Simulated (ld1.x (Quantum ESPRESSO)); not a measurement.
Before and after: TM potential for Ra

* Element: radium (Ra)
* Generator: ld1.x (Quantum ESPRESSO) 7.5
* Type: norm-conserving Troullier–Martins (Kleinman–Bylander form)
* Functional: LDA (PZ)
* Relativity: non-relativistic
* Frozen core: [Rn]
* Valence charge: 2
* Reference configuration: 6d0 7s2 7p0
* Partial waves: 7s (bound): rc 4.20 bohr; 7p (bound, empty): rc 3.40 bohr; 6d (bound, empty): rc 4.20 bohr
* Local potential: all-electron potential smoothed inside 2.55 bohr (lloc = -1)
* Core correction: a·sin(br)/r model core, default radius (core density twice the valence density)

All-electron outer shells of the reference configuration (LDA (PZ), non-relativistic, ld1.x):

```csv
shell,level (eV),outermost node (bohr),outermost maximum (bohr)
6p,-17.27,1.02,1.89
7s,-3.10,2.24,4.47
6d,-2.73,1.20,2.71
7p,-1.37,2.60,5.67
```

Change: local potential all-electron potential smoothed inside 2.94 bohr (lloc = -1).

Cutoffs: the cutoffs (Ry, on a coarse ladder) from which the occupation-weighted sum of valence levels, in a spherical-Bessel basis at the reference potential, stays within 10 and 1 mRy of its value at 400 Ry; they do not see the model core or the augmentation charge, which bear on the density cutoff. Errors are all-electron minus pseudo energies relative to the spin-unpolarised reference configuration.

Problem. Predict the effect on cutoff, ghosts and configuration errors.

Solution. Both files are so soft that the ladder of cutoffs tells neither apart; both files keep a bound ghost (p, s); of the 9 tests that both files solve, the error grows in 5 and shrinks in 2 by more than 15 % and 0.3 meV (median size 2.0 → 3.6 meV).

```tsv
quantity	base	changed
cutoff, loose	6 Ry	6 Ry
cutoff, tight	6 Ry	6 Ry
bound ghosts	s, p	p, s
error for 6d0 7s1 7p0, meV [ΔE 5.11 eV]	-0.5	-2.7
error for 6d0 7s1.5 7p0, meV [ΔE 2.04 eV]	+0.5	0.0
error for 6d0 7s1 7p1, meV [ΔE 1.77 eV]	-1.2	-1.8
error for 6d1 7s1 7p0, meV [ΔE 0.55 eV]	-28	-29
error for 6d0 7s0 7p1, meV [ΔE 7.34 eV]	-23	-35
error for 6d0 7s0 7p2, meV [ΔE 3.61 eV]	-9.3	-14
error for 6d1 7s0 7p0, meV [ΔE 4.97 eV]	-32	-32
error for 6d0 7s1 7p0 (spin-polarised), meV [ΔE 4.98 eV]	-2.0	-3.6
error for 6d0 7s1.5 7p0 (spin-polarised), meV [ΔE 2.02 eV]	+0.7	+0.2
s: phases at 4.56 bohr within 0.05 rad from the reference energy up to (Ry; the scan ends near 5)	0.2	0.5
p: phases at 4.56 bohr within 0.05 rad from the reference energy up to (Ry; the scan ends near 5)	0.2	0.1
d: phases at 4.56 bohr within 0.05 rad from the reference energy up to (Ry; the scan ends near 5)	0.8	0.8
```

Base: The cutoffs count occupied waves only; the empty 7p level needs 21 Ry at the loose tolerance. Changed file: The cutoffs count occupied waves only; the empty 7p level needs 25 Ry at the loose tolerance. A true bound ghost makes a file unfit for plane-wave use even where its test errors are small: the radial tests pick states by their node count and pass the ghost by.

Of two timed runs behind this, the shorter took 1.8 s of wall time and the longer 1.9 s, on one thread (processor not recorded).
